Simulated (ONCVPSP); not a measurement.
## PBEsol ONCV dataset for uranium, scalar-relativistic all-electron reference.

The input file (ONCVPSP 4.0.1):

```
# ATOM AND REFERENCE CONFIGURATION
# atsym  z   nc   nv     iexc    psfile
  U 92.00   13    5  -116133      upf
#
#   n    l    f
    1    0    2.00
    2    0    2.00
    2    1    6.00
    3    0    2.00
    3    1    6.00
    3    2   10.00
    4    0    2.00
    4    1    6.00
    4    2   10.00
    4    3   14.00
    5    0    2.00
    5    1    6.00
    5    2   10.00
    5    3    3.00
    6    0    2.00
    6    1    6.00
    6    2    1.00
    7    0    1.00
#
# PSEUDOPOTENTIAL AND OPTIMIZATION
# lmax
    3
#
#   l,   rc,      ep,       ncon, nbas, qcut
    0    2.40    0.00    3    6    5.30
    1    2.25    0.00    4    8    7.80
    2    3.15    0.00    5   10    5.40
    3    1.50    0.00    4    9    9.60
#
# LOCAL POTENTIAL
# lloc, lpopt,  rc(5),   dvloc0
    3    5    1.50    0.00
#
# VANDERBILT-KLEINMAN-BYLANDER PROJECTORs
# l, nproj, debl
    0    3    1.60
    1    2    3.70
    2    2    0.80
    3    0    1.20
#
# MODEL CORE CHARGE
# icmod, fcfact, rcfact
    0    0.00    0.00
#
# LOG DERIVATIVE ANALYSIS
# epsh1, epsh2, depsh
   -3.00    5.00    0.02
#
# OUTPUT GRID
# rlmax, drl
    6.00    0.01
#
# TEST CONFIGURATIONS
# ncnf
    4
# nvcnf
#   n    l    f
    5
    5    3    3.00
    6    0    2.00
    6    1    6.00
    6    2    1.00
    7    0    2.00
#
    5
    5    3    3.00
    6    0    2.00
    6    1    6.00
    6    2    1.00
    7    0    0.00
#
    5
    5    3    3.00
    6    0    2.00
    6    1    6.00
    6    2    0.00
    7    0    0.00
#
    5
    5    3    3.00
    6    0    2.00
    6    1    6.00
    6    2    0.00
    7    0    2.00
#
```

Command:

```bash
oncvpsp.x < U.dat > U.out
```

Resulting log (shortened: citation, most of the input echo, consistency checks and plot data are left out):

```
[... start of the log left out ...]
    Energy error per electron        Cutoff
         Ha          eV             Ha
         0.01000     0.27211        6.00
         0.00100     0.02721        9.02
         0.00010     0.00272       11.11
         0.00001     0.00027       12.90

Calculating optimized projector #   3

 for l=   0

    Fraction of norm inside rc  0.112807
    Optimizing pswf for qcut=   5.30 a_B^-1,  ecut=  14.05 Ha
    Residual kinetic energy error=  1.21D-05 Ha

    Energy error per electron        Cutoff
         Ha          eV             Ha
         0.01000     0.27211        7.82
         0.00100     0.02721       10.56
         0.00010     0.00272       12.53
         0.00001     0.00027       14.57

   Wellstate for l =  1  n =  9
     eigenvalue =   2.6215
     asymptotic potential =   3.1215
     half-point radius =  4.3045

Calculating optimized projector #   1

 for l=   1

    Fraction of norm inside rc  0.791290
    Optimizing pswf for qcut=   7.79 a_B^-1,  ecut=  30.37 Ha
    Residual kinetic energy error=  1.24D-08 Ha
 ERROR pspot:  first pseudo wave function has node,          program will stop
 ERROR pspot: try changing psp parameters for this l
```

The run stopped because the optimised pseudo-wave of the first projector has a node, so the radial equation cannot be inverted for a potential.

The run took about 0.84 s on one core of a shared server CPU.
